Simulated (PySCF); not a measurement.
Ionisation energy of At⁵⁰⁺ by level of theory

At⁵⁰⁺ [Ar] 3d10 4s2 4p5 [4p1/2^2 4p3/2^3, M_J = 3/2] → At⁵¹⁺ [Ar] 3d10 4s2 4p4 [4p1/2^2 4p3/2^2, M_J = 2], as a difference of total energies. All numbers are calculated (PySCF 2.14, the two-component X2C-1e Hamiltonian, in an uncontracted even-tempered set (16 s from 7.4 bohr⁻², ratio 2.8; 14 p from 9.6 bohr⁻², ratio 2.8; 8 d from 17 bohr⁻², ratio 2.8; 4 f from 44 bohr⁻², ratio 3)). Correlated levels: [Ne] frozen; the 78 highest virtual spinors dropped. "Screened" scales the spin-orbit matrix elements by Boettger's factors to mimic the two-electron term; Breit and QED terms are absent.

```json
{"method": "GHF (spin-free)", "ionisation energy (eV)": "2952.4"}
{"method": "GMP2 (spin-free)", "ionisation energy (eV)": "2953.8"}
{"method": "GHF (screened spin-orbit)", "ionisation energy (eV)": "2898.2"}
{"method": "GMP2 (screened spin-orbit)", "ionisation energy (eV)": "2899.6"}
```

Breit and QED terms and the two-electron picture change are absent.

The spin-free rows relax to the high-spin LS determinant and lack the spin-orbit shift.

The labels give the starting determinants; with spin-orbit coupling the two ends relaxed to ⟨J²⟩ = 3.75, ⟨L²⟩ = 2.13, ⟨S²⟩ = 0.88 and ⟨J²⟩ = 6.00, ⟨L²⟩ = 3.38, ⟨S²⟩ = 1.48.

For comparison: 2905 ± 4 eV (theoretical estimate listed by NIST; NIST Atomic Spectra Database, ionization energies).
